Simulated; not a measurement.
Program: an electronic-structure code. Geometries: PBE0-D4/def2-TZVP. ΔE: electronic, gas phase. CBS: MP2 limit from def2 TZ/QZ plus the TZ coupled-cluster correction, frozen cores. This one scheme is used for every species. DFT in def2-TZVPP. B3LYP here is the variant with VWN-RPA as its local correlation; programs differ in this. HSE06 is defined as in plane-wave codes. Elements past krypton have def2 core potentials. For Ta outer-core shells are correlated without core-valence functions, which leaves a few kJ/mol of doubt a bond.

Reaction (formal exchange of groups at a Ta–C bond): `[CH3][Ta]([CH3])(=[O])[F]` + fluoromethane → `[CH3][Ta](=[O])([F])[F]` + ethane

| level | ΔE (eV) | difference from CCSD(T)/CBS |
| --- | --- | --- |
| LDA (SPW92) | -2.46 | -0.01 |
| PBE-D4 | -2.44 | 0.01 |
| revPBE-D4 | -2.46 | -0.01 |
| BLYP-D4 | -2.45 | 0.00 |
| r2SCAN-D4 | -2.51 | -0.06 |
| PBE0-D4 | -2.45 | 0.00 |
| B3LYP-D4 | -2.46 | -0.01 |
| r2SCANh-D4 | -2.50 | -0.05 |
| r2SCAN0-D4 | -2.49 | -0.04 |
| HSE06-D4 | -2.44 | 0.01 |
| BHLYP-D4 | -2.46 | -0.01 |
| CAM-B3LYP-D4 | -2.51 | -0.06 |
| ωB97X-V | -2.50 | -0.05 |
| ωB97M-V | -2.48 | -0.03 |
| B2PLYP | -2.51 | -0.06 |
| PBE | -2.46 | -0.01 |
| revPBE | -2.45 | 0.00 |
| BLYP | -2.47 | -0.02 |
| r2SCAN | -2.52 | -0.07 |
| B3LYP | -2.48 | -0.03 |
| r2SCANh | -2.51 | -0.06 |
| r2SCAN0 | -2.50 | -0.05 |
| HSE06 | -2.46 | -0.01 |
| BHLYP | -2.50 | -0.05 |
| CAM-B3LYP | -2.52 | -0.07 |
| LC-ωPBE | -2.57 | -0.12 |
| RPA@PBE/def2-TZVPP | -2.38 | 0.07 |
| HF/def2-SVP | -2.54 | -0.09 |
| MP2/def2-SVP | -2.72 | -0.27 |
| CCSD/def2-SVP | -2.63 | -0.18 |
| CCSD(T)/def2-SVP | -2.64 | -0.19 |
| HF/def2-TZVPP | -2.49 | -0.04 |
| SCS-MP2/def2-TZVPP | -2.49 | -0.04 |
| CCSD/def2-TZVPP | -2.45 | 0.00 |
| CCSD(T)/def2-TZVPP | -2.45 | 0.00 |
| MP2/def2-QZVPP | -2.51 | -0.06 |
| SCS-MP2/def2-QZVPP | -2.50 | -0.05 |
| HF/CBS(def2) | -2.49 | -0.04 |
| MP2/CBS(def2) | -2.52 | -0.07 |
| CCSD/CBS(def2) | -2.46 | -0.01 |
| CCSD(T)/CBS | -2.45 | 0 |

Largest T1 diagnostic among the species: 0.020.

At CCSD(T), def2-SVP lies −0.19 eV from the extrapolated value and def2-TZVPP +0.00 eV. Leaving LDA and LC-ωPBE aside and taking each functional with its dispersion term where it has one, the values, not all of them listed here, spread over 0.10 eV, from B97M-V to HSE06-D4.

CCSD(T)/CBS has its own doubt, a few kJ/mol and more with outer-core shells, so smaller differences from it don't rank the levels.

Wall times of runs on species here (5 to 11 atoms): HSE06-D4/def2-TZVPP single point, 0.65 s on 2 threads; PBE0-D4/def2-TZVPP single point (4 runs), 0.55 to 3.3 s each on 2 to 4 threads; r2SCANh-D4/def2-TZVPP single point (4 runs), 1.1 to 5.5 s each on 2 to 4 threads; CCSD(T)/def2-TZVPP single point (4 runs), 1.5 s to 5.1 min each on 2 to 4 threads, plus one NVIDIA H100 GPU for one of the runs; PBE0-D4/def2-TZVP relaxation (4 runs), 2.7 to 19 s each on 2 to 4 threads, plus one NVIDIA H100 GPU for one of the runs; CCSD(T)/def2-QZVPP single point (2 runs), 16 s to 4.8 min each on 2 threads. They ran on AMD EPYC 7R13 or Arm Neoverse V2 (where recorded). Some hosts and some GPUs were shared, and the program was a development build.
